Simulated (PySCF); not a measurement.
PySCF input for Al(F)(Br)(vinyl) (C₂H₃AlBrF), SMILES [CH](=C)[Al]([Br])[F], PBE/def2-TZVP. Coordinates come from a B3LYP-D3(BJ)/def2-SVP optimisation. The structure was generated by enumeration; whether it is a known compound was not checked. Other conformers were not sampled.

```python
import numpy as np
from pyscf import gto, scf, dft, lo
from pyscf.data import radii
from pyscf.prop.polarizability import rks as pol

mol = gto.M(
    atom='''
    Al    0.67397689    0.61140234    0.00000000
    F     2.33646938    0.59355303    0.00000000
    Br   -0.38791067   -1.37695344    0.00000000
    C    -0.32023586    2.25784449    0.00000000
    C    -1.66468826    2.26550583    0.00000000
    H     0.19462443    3.22819818    0.00000000
    H    -2.24673603    3.19582820    0.00000000
    H    -2.25139404    1.33903449    0.00000000
    ''',
    basis='def2-TZVP',
    charge=0,
    spin=0,
    symmetry=True,
    max_memory=1600,
    verbose=4,
)
mf = dft.RKS(mol, xc='pbe').density_fit(auxbasis='def2-universal-jkfit')
mf.grids.level = 3
mf.conv_tol = 1e-10
mf.max_cycle = 100
mf.kernel()
mf.analyze()

# [left out here: the lines that compute and print the populations, bond orders and multipoles]
```

Log of the run:

```
PySCF version 2.14.0

[INPUT] verbose = 4
[INPUT] num. atoms = 8
[INPUT] num. electrons = 72
[INPUT] charge = 0
[INPUT] spin (= nelec alpha-beta = 2S) = 0
[INPUT] symmetry True subgroup None
[INPUT] Mole.unit = angstrom
[INPUT] Symbol           X                Y                Z      unit          X                Y                Z       unit  Magmom
[INPUT]  1 Al     0.673976890000   0.611402340000   0.000000000000 AA    1.273631736386   1.155382974518   0.000000000000 Bohr   0.0
[INPUT]  2 F      2.336469380000   0.593553030000   0.000000000000 AA    4.415287226632   1.121652667106   0.000000000000 Bohr   0.0
[INPUT]  3 Br    -0.387910670000  -1.376953440000   0.000000000000 AA   -0.733044927097  -2.602064887878   0.000000000000 Bohr   0.0
[INPUT]  4 C     -0.320235860000   2.257844490000   0.000000000000 AA   -0.605158070665   4.266707717958   0.000000000000 Bohr   0.0
[INPUT]  5 C     -1.664688260000   2.265505830000   0.000000000000 AA   -3.145804894179   4.281185552305   0.000000000000 Bohr   0.0
[INPUT]  6 H      0.194624430000   3.228198180000   0.000000000000 AA    0.367786869850   6.100410436019   0.000000000000 Bohr   0.0
[INPUT]  7 H     -2.246736030000   3.195828200000   0.000000000000 AA   -4.245715770893   6.039240039162   0.000000000000 Bohr   0.0
[INPUT]  8 H     -2.251394040000   1.339034490000   0.000000000000 AA   -4.254518134078   2.530408457447   0.000000000000 Bohr   0.0

nuclear repulsion = 355.896406157559
point group symmetry = Cs
symmetry origin: [4.72431530e-09 2.09969571e-09 0.00000000e+00]
symmetry axis x: [1.00000000e+00 3.43457613e-09 0.00000000e+00]
symmetry axis y: [-3.43457613e-09  1.00000000e+00  0.00000000e+00]
symmetry axis z: [0. 0. 1.]
num. orbitals of irrep A' = 135
num. orbitals of irrep A" = 61
number of shells = 74
number of NR pGTOs = 328
number of NR cGTOs = 196
basis = def2-TZVP
ecp = {}


******** <class 'pyscf.df.df_jk.DFSymAdaptedRKS'> ********
method = DFSymAdaptedRKS
initial guess = minao
damping factor = 0
[...]
MO #148 (A" #46), energy= 2.95949829509131 occ= 0
MO #149 (A" #47), energy= 3.0338549147345 occ= 0
MO #150 (A' #103), energy= 3.04253842292977 occ= 0
MO #151 (A" #48), energy= 3.07007283237393 occ= 0
MO #152 (A' #104), energy= 3.07479968356837 occ= 0
MO #153 (A" #49), energy= 3.17945193783778 occ= 0
MO #154 (A' #105), energy= 3.1853547825762 occ= 0
MO #155 (A" #50), energy= 3.21583456870961 occ= 0
MO #156 (A' #106), energy= 3.26543243556388 occ= 0
MO #157 (A' #107), energy= 3.30671469585206 occ= 0
MO #158 (A" #51), energy= 3.33887249266527 occ= 0
MO #159 (A' #108), energy= 3.43815583175169 occ= 0
MO #160 (A' #109), energy= 3.5096007310944 occ= 0
MO #161 (A" #52), energy= 3.53758710347805 occ= 0
MO #162 (A' #110), energy= 3.5573229446007 occ= 0
MO #163 (A' #111), energy= 3.61395472499837 occ= 0
MO #164 (A" #53), energy= 3.89756804901769 occ= 0
MO #165 (A' #112), energy= 3.90028268273004 occ= 0
MO #166 (A' #113), energy= 3.91374204598836 occ= 0
MO #167 (A' #114), energy= 3.93057270808541 occ= 0
MO #168 (A" #54), energy= 3.96169800497556 occ= 0
MO #169 (A' #115), energy= 4.05453790019614 occ= 0
MO #170 (A' #116), energy= 4.07935789486879 occ= 0
MO #171 (A' #117), energy= 4.12260553139086 occ= 0
MO #172 (A" #55), energy= 4.22005552154318 occ= 0
MO #173 (A' #118), energy= 4.23472539755977 occ= 0
MO #174 (A' #119), energy= 4.44381783133726 occ= 0
MO #175 (A' #120), energy= 4.52892596204894 occ= 0
MO #176 (A' #121), energy= 4.61827217225888 occ= 0
MO #177 (A' #122), energy= 6.7333306691766 occ= 0
MO #178 (A" #56), energy= 6.73964434134518 occ= 0
MO #179 (A" #57), energy= 6.75003253826979 occ= 0
MO #180 (A' #123), energy= 6.75015143248112 occ= 0
MO #181 (A" #58), energy= 6.7544607088113 occ= 0
MO #182 (A' #124), energy= 6.75762486710996 occ= 0
MO #183 (A' #125), energy= 6.7608156726911 occ= 0
MO #184 (A' #126), energy= 7.27397941291704 occ= 0
MO #185 (A' #127), energy= 7.74523743891319 occ= 0
MO #186 (A" #59), energy= 8.17397525922517 occ= 0
MO #187 (A' #128), energy= 8.21189512359599 occ= 0
MO #188 (A" #60), energy= 8.35718654592581 occ= 0
MO #189 (A' #129), energy= 8.47796594742456 occ= 0
MO #190 (A' #130), energy= 8.53452570276408 occ= 0
MO #191 (A" #61), energy= 8.99329404232144 occ= 0
MO #192 (A' #131), energy= 9.37802055023381 occ= 0
MO #193 (A' #132), energy= 9.58503153413059 occ= 0
MO #194 (A' #133), energy= 21.7269947453957 occ= 0
MO #195 (A' #134), energy= 22.210005602925 occ= 0
MO #196 (A' #135), energy= 56.4268162030288 occ= 0
 ** Mulliken pop on meta-lowdin orthogonal AOs  **
 ** Mulliken pop  **
pop of  0 Al 1s           1.99997
pop of  0 Al 2s           1.99934
pop of  0 Al 3s           0.75537
pop of  0 Al 4s           0.00887
pop of  0 Al 5s           0.00025
pop of  0 Al 2px          1.99976
pop of  0 Al 2py          1.99973
pop of  0 Al 2pz          1.99968
pop of  0 Al 3px          0.36246
pop of  0 Al 3py          0.50938
pop of  0 Al 3pz          0.29856
pop of  0 Al 4px          0.01194
pop of  0 Al 4py          0.01210
pop of  0 Al 4pz          0.00198
pop of  0 Al 5px          0.00054
pop of  0 Al 5py          0.00101
pop of  0 Al 5pz          0.00024
pop of  0 Al 6px          0.00068
pop of  0 Al 6py          0.00036
pop of  0 Al 6pz          0.00009
pop of  0 Al 3dxy         0.01087
pop of  0 Al 3dyz         0.00684
pop of  0 Al 3dz^2        0.00205
pop of  0 Al 3dxz         0.01260
pop of  0 Al 3dx2-y2      0.00545
pop of  0 Al 4dxy         0.00257
pop of  0 Al 4dyz         0.00017
pop of  0 Al 4dz^2        0.00042
pop of  0 Al 4dxz         0.00053
pop of  0 Al 4dx2-y2      0.00392
pop of  0 Al 4f-3         0.00157
pop of  0 Al 4f-2         0.00018
pop of  0 Al 4f-1         0.00062
pop of  0 Al 4f+0         0.00098
pop of  0 Al 4f+1         0.00038
pop of  0 Al 4f+2         0.00033
pop of  0 Al 4f+3         0.00122
pop of  1 F 1s            1.99995
pop of  1 F 2s            1.83770
pop of  1 F 3s            0.00129
pop of  1 F 4s            0.00026
pop of  1 F 5s            0.00004
pop of  1 F 2px           1.84901
pop of  1 F 2py           1.91538
pop of  1 F 2pz           1.88879
pop of  1 F 3px           0.00093
pop of  1 F 3py           0.00188
pop of  1 F 3pz           0.00161
pop of  1 F 4px           0.00074
pop of  1 F 4py           0.00011
pop of  1 F 4pz           0.00008
pop of  1 F 3dxy          0.00133
pop of  1 F 3dyz          0.00001
pop of  1 F 3dz^2         0.00085
pop of  1 F 3dxz          0.00152
pop of  1 F 3dx2-y2       0.00276
pop of  1 F 4dxy          0.00021
pop of  1 F 4dyz          0.00000
pop of  1 F 4dz^2         0.00017
pop of  1 F 4dxz          0.00026
pop of  1 F 4dx2-y2       0.00056
pop of  1 F 4f-3          0.00003
pop of  1 F 4f-2          0.00000
pop of  1 F 4f-1          0.00000
pop of  1 F 4f+0          0.00001
pop of  1 F 4f+1          0.00003
pop of  1 F 4f+2          0.00002
pop of  1 F 4f+3          0.00006
pop of  2 Br 1s           1.99997
pop of  2 Br 2s           1.99923
pop of  2 Br 3s           1.99888
pop of  2 Br 4s           1.88629
pop of  2 Br 5s           0.00124
pop of  2 Br 6s           0.00185
pop of  2 Br 2px          1.99998
pop of  2 Br 2py          1.99998
pop of  2 Br 2pz          1.99998
pop of  2 Br 3px          1.99973
pop of  2 Br 3py          1.99969
pop of  2 Br 3pz          1.99973
pop of  2 Br 4px          1.83618
pop of  2 Br 4py          1.66846
pop of  2 Br 4pz          1.87043
pop of  2 Br 5px          0.00095
pop of  2 Br 5py          0.00118
pop of  2 Br 5pz          0.00061
pop of  2 Br 6px          0.00041
pop of  2 Br 6py          0.00059
pop of  2 Br 6pz          0.00021
pop of  2 Br 3dxy         1.99986
pop of  2 Br 3dyz         1.99987
pop of  2 Br 3dz^2        1.99988
pop of  2 Br 3dxz         1.99988
pop of  2 Br 3dx2-y2      1.99986
pop of  2 Br 4dxy         0.00558
pop of  2 Br 4dyz         0.00285
pop of  2 Br 4dz^2        0.00206
pop of  2 Br 4dxz         0.00077
pop of  2 Br 4dx2-y2      0.00392
pop of  2 Br 5dxy         0.00048
pop of  2 Br 5dyz         0.00042
pop of  2 Br 5dz^2        0.00018
pop of  2 Br 5dxz         0.00012
pop of  2 Br 5dx2-y2      0.00044
pop of  2 Br 6dxy         0.00003
pop of  2 Br 6dyz         0.00001
pop of  2 Br 6dz^2        0.00002
pop of  2 Br 6dxz         0.00001
pop of  2 Br 6dx2-y2      0.00001
pop of  2 Br 4f-3         0.00031
pop of  2 Br 4f-2         0.00017
pop of  2 Br 4f-1         0.00026
pop of  2 Br 4f+0         0.00013
pop of  2 Br 4f+1         0.00008
pop of  2 Br 4f+2         0.00009
pop of  2 Br 4f+3         0.00071
pop of  3 C 1s            1.99985
pop of  3 C 2s            1.08476
pop of  3 C 3s            0.00275
pop of  3 C 4s            0.00194
pop of  3 C 5s            0.00026
pop of  3 C 2px           1.11196
pop of  3 C 2py           1.19702
pop of  3 C 2pz           0.98177
pop of  3 C 3px           0.00298
pop of  3 C 3py           0.00237
pop of  3 C 3pz           0.00206
pop of  3 C 4px           0.00121
pop of  3 C 4py           0.00062
pop of  3 C 4pz           0.00020
pop of  3 C 3dxy          0.00089
pop of  3 C 3dyz          0.00022
pop of  3 C 3dz^2         0.00195
pop of  3 C 3dxz          0.00029
pop of  3 C 3dx2-y2       0.00132
pop of  3 C 4dxy          0.00057
pop of  3 C 4dyz          0.00014
pop of  3 C 4dz^2         0.00014
pop of  3 C 4dxz          0.00018
pop of  3 C 4dx2-y2       0.00036
pop of  3 C 4f-3          0.00009
pop of  3 C 4f-2          0.00001
pop of  3 C 4f-1          0.00039
pop of  3 C 4f+0          0.00025
pop of  3 C 4f+1          0.00042
pop of  3 C 4f+2          0.00001
pop of  3 C 4f+3          0.00106
pop of  4 C 1s            1.99985
pop of  4 C 2s            1.03709
pop of  4 C 3s            0.00334
pop of  4 C 4s            0.00059
pop of  4 C 5s            0.00006
pop of  4 C 2px           1.08241
pop of  4 C 2py           1.12207
pop of  4 C 2pz           0.92186
pop of  4 C 3px           0.00486
pop of  4 C 3py           0.00312
pop of  4 C 3pz           0.00145
pop of  4 C 4px           0.00094
pop of  4 C 4py           0.00036
pop of  4 C 4pz           0.00056
pop of  4 C 3dxy          0.00083
pop of  4 C 3dyz          0.00002
pop of  4 C 3dz^2         0.00188
pop of  4 C 3dxz          0.00044
pop of  4 C 3dx2-y2       0.00181
pop of  4 C 4dxy          0.00050
pop of  4 C 4dyz          0.00001
pop of  4 C 4dz^2         0.00005
pop of  4 C 4dxz          0.00007
pop of  4 C 4dx2-y2       0.00005
pop of  4 C 4f-3          0.00011
pop of  4 C 4f-2          0.00000
pop of  4 C 4f-1          0.00042
pop of  4 C 4f+0          0.00016
pop of  4 C 4f+1          0.00046
pop of  4 C 4f+2          0.00000
pop of  4 C 4f+3          0.00102
pop of  5 H 1s            0.85712
pop of  5 H 2s            0.00441
pop of  5 H 3s            0.00259
pop of  5 H 2px           0.00017
pop of  5 H 2py           0.00052
pop of  5 H 2pz           0.00017
pop of  6 H 1s            0.86482
pop of  6 H 2s            0.00503
pop of  6 H 3s            0.00277
pop of  6 H 2px           0.00022
pop of  6 H 2py           0.00054
pop of  6 H 2pz           0.00017
pop of  7 H 1s            0.86627
pop of  7 H 2s            0.00478
pop of  7 H 3s            0.00276
pop of  7 H 2px           0.00027
pop of  7 H 2py           0.00054
pop of  7 H 2pz           0.00019
 [note: PySCF takes these on meta-Lowdin orbitals]
 ** Mulliken atomic charges  **
charge of    0Al =      0.98700
charge of    1F =     -0.50560
charge of    2Br =     -0.28360
charge of    3C =     -0.39805
charge of    4C =     -0.18641
charge of    5H =      0.13502
charge of    6H =      0.12646
charge of    7H =      0.12518
Dipole moment(X, Y, Z, Debye): -1.53575,  1.71919,  0.00000
Mulliken charges [ 0.583  -0.3007 -0.2192 -0.2409 -0.2167  0.131   0.1244  0.1391] spin [0. 0. 0. 0. 0. 0. 0. 0.]
lowdin charges [-0.2247 -0.0013  0.2961 -0.3026 -0.1726  0.1525  0.1221  0.1305] spin [0. 0. 0. 0. 0. 0. 0. 0.]
meta_lowdin charges [ 0.987  -0.5056 -0.2836 -0.398  -0.1864  0.135   0.1265  0.1252] spin [0. 0. 0. 0. 0. 0. 0. 0.]
IAO charges [ 1.1034 -0.5417 -0.2832 -0.5096 -0.2428  0.1647  0.1556  0.1535] spin [0. 0. 0. 0. 0. 0. 0. 0.]
bond order Al1-F2: Mayer 1.149, Wiberg (Lowdin) 1.725
bond order Al1-Br3: Mayer 1.188, Wiberg (Lowdin) 1.973
bond order Al1-C4: Mayer 1.018, Wiberg (Lowdin) 1.091
bond order Al1-C5: Mayer 0.127, Wiberg (Lowdin) 0.342
bond order C4-C5: Mayer 1.925, Wiberg (Lowdin) 2.193
bond order C4-H6: Mayer 0.912, Wiberg (Lowdin) 0.824
bond order C5-H6: Mayer 0.007, Wiberg (Lowdin) 0.115
bond order C4-H7: Mayer 0.015, Wiberg (Lowdin) 0.114
bond order C5-H7: Mayer 0.935, Wiberg (Lowdin) 0.891
bond order C4-H8: Mayer 0.004, Wiberg (Lowdin) 0.110
bond order C5-H8: Mayer 0.935, Wiberg (Lowdin) 0.879
dipole / D [-1.5358  1.7192  0.    ] traceless quadrupole (Buckingham) / D A [[-5.6451 -2.4972  0.    ]
 [-2.4972  3.9676  0.    ]
 [ 0.      0.      1.6776]]
ESP charges [ 0.7677 -0.3759 -0.2272 -0.284  -0.3597  0.145   0.1953  0.1387]
Isotropic polarizability 67.0995219636
Polarizability anisotropy 29.3805348371
 [note: in bohr^3, from the diagonal elements only; the tensor also has xy = -3.175 in this frame, so the full anisotropy is slightly larger]
```

The calculation finished and met its thresholds.
